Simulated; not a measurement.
Results of a calculation; reference values are marked as such.
All-electron atom: K4+ in [Ne] 3s2 3p3 (the NIST ground configuration).

Level of theory: scalar-relativistic Kohn-Sham, exchange-only LDA, spin-polarised, spherical densities, finite nucleus; open shells are filled with parallel spins first; Fermi nuclear charge, rms radius 3.4349 fm (a radial shooting solver on a logarithmic mesh with Libxc functionals).

Energy parts (eV):
part                  energy
total             -16164.521
kinetic            16279.168
electron-nucleus  -37673.931
Hartree             6014.296
exchange            -784.053

Orbitals (lengths in bohr, moments of r in powers of bohr; <r^-3> diverges for s and p1/2; r(90%) holds 90 % of the orbital's charge):
orbital,occ.,eigenvalue (eV),<r^-3>,r(90%),<1/r>
1s up,1,-3574.948,-,0.145,18.67
1s down,1,-3573.886,-,0.145,18.67
2s up,1,-413.6390,-,0.606,3.793
2s down,1,-412.4410,-,0.604,3.797
2p up,3,-341.8427,155.5,0.579,3.705
2p down,3,-340.3937,155.6,0.578,3.708
3s up,1,-89.9215,-,1.73,1.199
3s down,1,-83.9731,-,1.75,1.191
3p up,3,-72.0192,19.77,1.87,1.102
3p down,0,-66.2604,19.35,1.91,1.089
3d up,0,-45.6485,1.585,2.18,0.8915
3d down,0,-40.5213,1.536,2.29,0.8704
4s up,0,-32.4083,-,3.82,0.5169
4s down,0,-30.4413,-,3.98,0.4929

The highest occupied level is 3p up at -72.019 eV. The spin density at the nucleus is -0.6138 e/bohr^3 (1s -0.7413, 2s -0.1883, 3s 0.3159). Summed over all electrons, <r^2> = 9.766 bohr^2, which gives a Langevin (diamagnetic) susceptibility term of -7.73 x 10^-6 cm^3/mol. Spin moment in Bohr magnetons: 3.

Timing: the calculation behind this took 0.13 s on one thread of Arm Neoverse N1. The host was shared, so the time is rough.
